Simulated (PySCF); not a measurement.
This PySCF input asks for the NMR shieldings of C$_{5}$H$_{12}$AsB; the geometry comes from GFN2-xTB.

```python
import basis_set_exchange as bse
import numpy as np
from pyscf import gto, dft
from pyscf.prop import nmr

atoms = """
C    -1.978224    0.328710    1.296251
C    -1.177735    0.135825    0.258580
C    -1.711096   -0.284535   -1.079057
C     0.322947    0.351605    0.357476
B     0.572887    1.767872   -0.291891
As    3.060664   -0.571406    0.074975
C     1.118176   -0.799261   -0.266989
H    -1.605506    0.632717    2.259801
H    -3.044679    0.192774    1.222799
H    -1.383929   -1.294234   -1.326124
H    -2.798645   -0.273986   -1.077297
H    -1.352223    0.384993   -1.859148
H     0.561195    0.386487    1.429166
H     1.039079    1.860136   -1.361797
H     0.242028    2.727138    0.288172
H     2.969430   -0.950000    1.530213
H     3.399326   -2.006372   -0.246670
H     0.975955   -0.818517   -1.350500
H     0.780546   -1.760694    0.134579
"""
names = dict.fromkeys(["C", "B", "As", "H"], "pcSseg-1")
basis = {el: gto.basis.parse(bse.get_basis(n, elements=[el], fmt="nwchem")) for el, n in names.items()}
mol = gto.M(atom=atoms, basis=basis, charge=0, verbose=0)
mf = dft.RKS(mol, xc="PBE0")
mf.grids.level = 2
mf.grids.alignment = dft.numint.BLKSIZE   # the property module wants whole blocks of grid points
mf.conv_tol = 1e-9
mf.kernel()

calc = nmr.RKS(mf)   # GIAO
C = mf.mo_coeff
Co = C[:, mf.mo_occ > 0]
resp = mf.gen_response(singlet=True, hermi=2)
def vind(x):   # induced exchange potential for any number of trial vectors
    d = np.einsum("pi,xij,qj->xpq", C, 2 * x.reshape(-1, C.shape[1], Co.shape[1]), Co, optimize=True)
    return np.einsum("xpq,pi,qj->xij", resp(d - d.transpose(0, 2, 1)), C, Co, optimize=True).ravel()
mo1, _ = nmr.rhf.solve_mo1(calc, with_cphf=vind)
sigma = calc.kernel(mo1)
for i, s in enumerate(sigma):   # ppm
    w = np.linalg.eigvalsh((s + s.T) / 2)
    print("%2d %-2s iso %8.1f  s11 %8.1f  s22 %8.1f  s33 %8.1f" % (i, mol.atom_pure_symbol(i), w.mean(), *w))
```

**Question.** Give the expected output.

**Answer.** 
```
 0 C  iso     65.6  s11    -37.4  s22     94.9  s33    139.4
 1 C  iso     37.6  s11    -80.7  s22     42.7  s33    150.8
 2 C  iso    160.9  s11    144.8  s22    154.3  s33    183.4
 3 C  iso    131.4  s11     95.6  s22    121.1  s33    177.6
 4 B  iso      9.5  s11    -58.6  s22    -32.5  s33    119.5
 5 As iso   1714.5  s11   1535.1  s22   1678.8  s33   1929.7
 6 C  iso    162.0  s11    149.7  s22    157.3  s33    179.2
 7 H  iso     26.4  s11     23.1  s22     25.1  s33     31.1
 8 H  iso     26.4  s11     23.4  s22     25.1  s33     30.6
 9 H  iso     29.5  s11     25.0  s22     30.0  s33     33.5
10 H  iso     29.9  s11     26.0  s22     28.5  s33     35.3
11 H  iso     30.5  s11     25.9  s22     30.0  s33     35.6
12 H  iso     28.8  s11     22.6  s22     30.2  s33     33.5
13 H  iso     23.9  s11     14.4  s22     27.9  s33     29.2
14 H  iso     24.0  s11     16.7  s22     26.8  s33     28.6
15 H  iso     28.9  s11     21.4  s22     25.3  s33     40.0
16 H  iso     28.3  s11     21.0  s22     23.8  s33     40.1
17 H  iso     29.7  s11     23.6  s22     29.7  s33     35.8
18 H  iso     29.2  s11     22.9  s22     30.0  s33     34.7
```

These numbers come from an equivalent density-fitted implementation of the same equations, which agrees with the script to about 0.01 ppm for H and up to a few tenths of a ppm for heavy atoms, so last digits may differ.

Relativistic effects, spin–orbit coupling among them, are left out; they matter for As and for the light atoms bonded to it.

Size and cost of the density-fitted run: 203 basis functions, 31 s wall time on 1 thread of an Arm Neoverse V2, shared host; peak memory 1 GiB.
